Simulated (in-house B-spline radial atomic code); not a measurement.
A calculation on Rn IV (Rn3+): its settings, and results tabulated from the run. Computed with a radial B-spline atomic code at the basis-set limit: Dirac-Kohn-Sham HSE06, spherical fractional occupations, Fermi nucleus of rms radius 5.6915 fm.

Command:
```bash
python run_scf.py task.json out
```
Settings (nuclear radius in fm, mass in u):
```
Z                86
configuration    [Xe] 4f14 5d10 6s2 6p3
hamiltonian      dirac
method           hse06
spin_polarised   False
nucleus          fermi
rms_radius       5.6915
atomic_mass      222.01758
speed_of_light   137.035999084
```

Output (hartree, bohr):
```
 radial grid: 77 intervals, B-splines of order 8, outer radius 51.8919 bohr

 iter        energy (Eh)    residual
    1      -23606.120800    1.18e+00
    2      -23607.843404    8.35e-02
    3      -23608.017794    3.15e-02
    4      -23608.034715    1.38e-02
    5      -23608.036336    3.04e-03
    6      -23608.036589    5.69e-04
    7      -23608.036596    4.63e-05
    8      -23608.036596    1.13e-05
    9      -23608.036596    3.76e-07

 total energy                    -23608.03660
 kinetic                           27961.4101
 electron-nucleus                 -60044.5952
 Hartree                            8896.7244
 exact exchange                     -101.9559
 exchange-correlation               -319.6200

 first-order corrections (not in the total)
   Gaunt                            32.9013
   retardation                      -3.4853
   frequency dependence             -0.7103
   self-energy                      25.5031
   Uehling                          -5.7652
   Wichmann-Kroll                    0.2827
   recoil                            0.0342

 orbital      occ     eigenvalue          <r>       <r^2>       <1/r>       r_max    small
 1s1/2      2.000     -3622.3200    0.0150451 0.000315388     109.181    0.009127  1.09e-01
 2s1/2      2.000      -661.5502    0.0625221  0.00469702     27.2384     0.05365  2.54e-02
 2p1/2      2.000      -636.4852    0.0510453  0.00328016     27.1897     0.03891  2.55e-02
 2p3/2      4.000      -535.3786    0.0604614  0.00445359     21.0796     0.04708  2.21e-02
 3s1/2      2.000      -163.8121     0.162493   0.0303626     9.97168       0.151  8.61e-03
 3p1/2      2.000      -152.4027      0.15324   0.0274718     9.88013      0.1404  8.56e-03
 3p3/2      4.000      -129.4668     0.170288   0.0336989     8.27699      0.1567  7.57e-03
 3d3/2      4.000      -110.9155     0.147535   0.0255478     8.17305      0.1213  7.45e-03
 3d5/2      6.000      -106.1240     0.152657   0.0272241     7.82834      0.1257  7.20e-03
 4s1/2      2.000       -40.3237     0.356428    0.143514     4.24969       0.338  3.02e-03
 4p1/2      2.000       -35.2740     0.356325    0.144577     4.14023      0.3349  2.93e-03
 4p3/2      4.000       -29.4911      0.39106    0.173764     3.59361      0.3672  2.55e-03
 4d3/2      4.000       -21.2988     0.392027    0.177319     3.40252      0.3569  2.35e-03
 4d5/2      6.000       -20.2186     0.402929    0.187089      3.2821      0.3666  2.25e-03
 5s1/2      2.000        -8.7854     0.771334     0.66546     1.81198       0.722  8.71e-04
 5p1/2      2.000        -6.9338     0.813159    0.743286     1.69654      0.7503  7.84e-04
 5p3/2      4.000        -5.7262     0.895145    0.900479     1.49863      0.8228  6.64e-04
 4f5/2      6.000        -9.5146     0.404011    0.193231      2.9753       0.319  1.90e-03
 4f7/2      8.000        -9.2541     0.409757    0.198649     2.92973      0.3234  1.86e-03
 5d3/2      4.000        -3.0343      1.04978      1.2578     1.25397      0.9189  4.84e-04
 5d5/2      6.000        -2.8684      1.08282     1.33842     1.20984      0.9455  4.57e-04
 6s1/2      2.000        -1.9159      1.78477     3.55393    0.731187       1.624  1.86e-04
 6p1/2      1.000        -1.4038      2.02405     4.58606    0.636981       1.813  1.43e-04
 6p3/2      2.000        -1.2266      2.23486     5.58111    0.568427       2.009  1.18e-04
```

Time taken, with all properties: 8.9 s on 1 thread of Arm Neoverse V2, with other jobs on the host.

For the Dirac Hamiltonian the kinetic term is c α·p + (β - 1)c².

Caution: exact exchange at fractional occupations of open shells leaves self-interaction of up to several eV.
